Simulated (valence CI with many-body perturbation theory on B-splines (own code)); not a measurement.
Questions on Th⁵⁹⁺

Method: relativistic CI+MBPT: three valence electrons over a frozen Dirac-Fock core [Ar] 3d10, radial functions for each j: 11 s, 11 p, 9 d, 7 f, 5 g, 2 h, 1 i, with the one-electron correlation potential Σ1, the two-electron term Σ2, the three-electron term Σ3, Breit, model QED; selected CI, second order for the rest (own B-spline code, finite nucleus).

No measured spectrum was set against this ion. As an estimate, large intervals hold to a few tenths of a per cent, small ones and those within an open d or f shell to about a per cent.

Levels are named by their leading jj configuration (3d3/2^4 stands for four electrons in 3d with j = 3/2), which in mixed levels can hold well under half, so a name can repeat and another be missing.

Rates and lifetimes use the calculated energies. Strong lines usually hold to 10 to 20 %, long lifetimes can be off by a factor of two.

Question: What is the ground level?

Answer: (4s^2 4p1/2) J=1/2, composition 100 % 4s2.4p 2P°, g = 0.654.

Question: What is the ionisation energy?

Answer: 4026.7 eV; NIST lists 4025 ± 7 eV (theoretical).

Question: What are the static dipole polarisabilities of the lowest levels?

Answer: (4s^2 4p1/2) J=1/2 0.0102 bohr³, of which the core gives 0.000779.

Question: Name the longest-lived excited levels whose lifetime is computed, and their main decay.

Answer: (4s 4p3/2 4d5/2) J=9/2 at 7645.7 × 10³ cm⁻¹ lives 9.42 ns, mostly by M1 to (4s 4p1/2 4d5/2) J=7/2; (4s^2 4p3/2) J=3/2 at 2262.2 × 10³ cm⁻¹ lives 3.87 ns, mostly by E1 to (4s 4p1/2^2) J=1/2.

Question: Among levels below 9250.3 × 10³ cm⁻¹, which E1 lines absorb most strongly from the ground level?

Answer: to (4s^2 4d3/2) J=3/2 at 2.474 nm, f = 0.944; to (4s 4p1/2 4p3/2) J=3/2 at 2.883 nm, f = 0.494; to (4s 4p1/2 4p3/2) J=1/2 at 2.867 nm, f = 0.433.

The calculation behind this needed 2.5 min on one thread of Intel Xeon Platinum 8259CL (Skylake/Cascade Lake). The host was shared with other jobs, which can slow a run.
